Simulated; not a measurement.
All-electron atom: Og I in [Rn] 5f14 6d10 7s2 7p6 (a chosen configuration; the ground configuration is not known).

All-electron calculation, non-relativistic Kohn-Sham, PBE, spin-polarised, spherical densities, point nucleus; relativity is left out, which matters for an element this heavy. Program: a radial shooting solver on a logarithmic mesh with Libxc functionals.

Energy parts (hartree):
part                        energy
total                  -46329.8472
kinetic                 46322.7491
electron-nucleus      -109613.0238
Hartree                 17611.7334
exchange-correlation     -651.3059

Orbitals (lengths in bohr, moments of r in powers of bohr):
| orbital | occ. | eigenvalue (hartree) | <r^2> | <1/r> |
|---|---|---|---|---|
| 1s | 2 | -6190.012 | 0.0002186 | 117.4 |
| 2s | 2 | -1130.215 | 0.003297 | 28.13 |
| 2p | 6 | -1102.194 | 0.002405 | 28.19 |
| 3s | 2 | -310.8413 | 0.01915 | 11.32 |
| 3p | 6 | -296.3750 | 0.01727 | 11.30 |
| 3d | 10 | -269.3172 | 0.01278 | 11.28 |
| 4s | 2 | -91.16665 | 0.07919 | 5.380 |
| 4p | 6 | -83.92450 | 0.07765 | 5.318 |
| 4d | 10 | -70.28424 | 0.07296 | 5.202 |
| 4f | 14 | -51.01146 | 0.06088 | 5.038 |
| 5s | 2 | -24.20446 | 0.2908 | 2.704 |
| 5p | 6 | -20.93186 | 0.3027 | 2.627 |
| 5d | 10 | -14.92984 | 0.3305 | 2.466 |
| 5f | 14 | -7.06196 | 0.3987 | 2.179 |
| 6s | 2 | -4.86703 | 1.151 | 1.294 |
| 6p | 6 | -3.66678 | 1.300 | 1.211 |
| 6d | 10 | -1.66283 | 1.803 | 1.022 |
| 7s | 2 | -0.54624 | 6.242 | 0.5326 |
| 7p | 6 | -0.26879 | 8.884 | 0.4472 |

The highest occupied level is 7p at -7.314 eV. The density falls to 0.001 e/bohr^3 at r = 4.90 bohr. The electron density at the nucleus is 1.196e+06 e/bohr^3.

Timing: the calculation behind this took 0.56 s of wall time on one thread (processor not recorded).
